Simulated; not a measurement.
Reaction R1 → P1 + P2, each structure at its B3LYP-D3(BJ)/def2-TZVP stationary point, reached from a drawn start (curvature not checked).
R1, Cl2Cu (SMILES [Cl][Cu][Cl]) (charge 0, multiplicity 2, Z-matrix in Å and degrees):
```
Cu
Cl 1 2.0797
Cl 1 2.0797 2 179.85
```
P1: ClCu (SMILES [Cl][Cu]), charge 0, multiplicity 1.
P2: Cl atom, charge 0, multiplicity 2.

```csv
level,reaction energy (eV),cost
HF/def2-SVP,2.731,-
SVWN5/def2-TZVPP,3.463,×0.7
PBE/def2-TZVPP,2.927,×1
BLYP/def2-TZVPP,2.712,×1
B97M-V/def2-TZVPP,2.929,×2
B3LYP/def2-TZVPP,2.436,×2
PBE0/def2-TZVPP,2.519,×2
BHLYP/def2-TZVPP,2.390,×0.5
MP2/def2-SVP,1.174,-
MP2/def2-QZVPP,1.284,-
SCS-MP2/def2-SVP,1.375,-
SCS-MP2/def2-TZVPP,1.397,-
CCSD/def2-SVP,1.928,-
CCSD(T)/def2-QZVPP,2.180,×4*
```

P less R. No zero-point or thermal terms; singlets are restricted closed shells; open shells are unrestricted; no spin–orbit coupling. The spin states of the d-block species are the ones drawn and need not be the lowest.

Cores are frozen in the correlated methods.

The values were computed with an electronic-structure code. No computed number here is a measurement.

Costs are rough ratios of core time to PBE/def2-TZVPP (about 80 s over the structures, on one shared machine); a dash marks a level with no comparable run of its own. A star marks coupled-cluster runs past 200 virtual orbitals, where the program's memory plan changes under this machine's limit, so their costs aren't comparable with smaller runs.
